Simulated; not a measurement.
Reactions of `CO[SiH](O)Cl`.

Computed with an electronic-structure code on PBE0-D4/def2-TZVP structures; ΔE is electronic, products minus reactants. CCSD(T)/CBS adds triple-zeta CCSD(T) − MP2 to the extrapolated MP2 energy (def2 sets, frozen cores). This one scheme is used for every species, atoms too. DFT in def2-TZVPP. B3LYP here is the variant with VWN-RPA as its local correlation; programs differ in this. No spin–orbit coupling; open shells (•) take unrestricted orbitals. Spin–orbit coupling would lower the free atoms: a little for C, Cl, O, Si. For Ge outer-core shells are correlated without core-valence functions, so the limit isn't a true one: a few kJ/mol of doubt a bond, and 10 to 20 or more in all where bonds break to atoms. Scalar relativity is left out up to krypton. One conformer a species, not always the lowest.

| reaction | PBE0-D4 (eV) | B3LYP-D4 (eV) | ωB97X-V (eV) | CCSD(T)/CBS(def2) (eV) |
| --- | --- | --- | --- | --- |
| `CO[SiH](O)Cl` + NH₃ → `CO[SiH](N)Cl` + H₂O | 0.46 | 0.50 | 0.49 | 0.47 |
| `CO[SiH](O)Cl` + CH₃SH → `CO[SiH](Cl)SC` + H₂O | 0.44 | 0.53 | 0.55 | 0.50 |
| `CO[SiH](O)Cl` → H• + `CO[SiH]([O])Cl`• | 5.41 | 5.44 | 5.51 | 5.70 |
| `CO[SiH](O)Cl` + `[SH][GeH2][Cl]` → `O[SiH](Cl)[S][GeH2][Cl]` + CH₃OH | 0.38 | 0.49 | 0.50 | 0.46 |
| `CO[SiH](O)Cl` + `[SiH3]`• → `CO[SiH]([O])Cl`• + SiH₄ | 1.43 | 1.30 | 1.30 | 1.49 |
| `CO[SiH](O)Cl` + `O[Si](O)(F)F` → `O[SiH](Cl)O[Si](O)(F)F` + CH₃OH | -0.19 | -0.21 | -0.18 | -0.19 |
| `CO[SiH](O)Cl` + H₂S → `CO[SiH](S)Cl` + H₂O | 0.47 | 0.58 | 0.58 | 0.54 |
| `CO[SiH](O)Cl` + CH₃NH₂ → `CN[SiH](Cl)OC` + H₂O | 0.40 | 0.43 | 0.45 | 0.41 |
| `CO[SiH](O)Cl` → C• + Cl• + 5 H• + 2 O• + Si• | 39.10 | 39.16 | 39.48 | 39.54 |
| `CO[SiH](O)Cl` + `O[SiH3]` → `CO[SiH](Cl)O[SiH3]` + H₂O | -0.19 | -0.22 | -0.18 | -0.23 |

Largest T1 diagnostic: 0.015, for `[SiH3]`•.

Wall-clock times of runs on species here (3 to 14 atoms): PBE0-D4/def2-TZVPP single point (20 runs), 0.2 to 20 s each on 2 to 4 threads, plus one NVIDIA H100 GPU for 4 of the runs; PBE0-D4/def2-TZVP vibrational analysis (14 runs), 0.8 s to 2.7 min each on 2 to 4 threads, plus one NVIDIA H100 GPU for 2 of the runs. They ran on various AMD EPYC, Arm Neoverse and Intel Xeon processors (where recorded). Some hosts and some GPUs were shared, so the times are rough. The program was a development build.
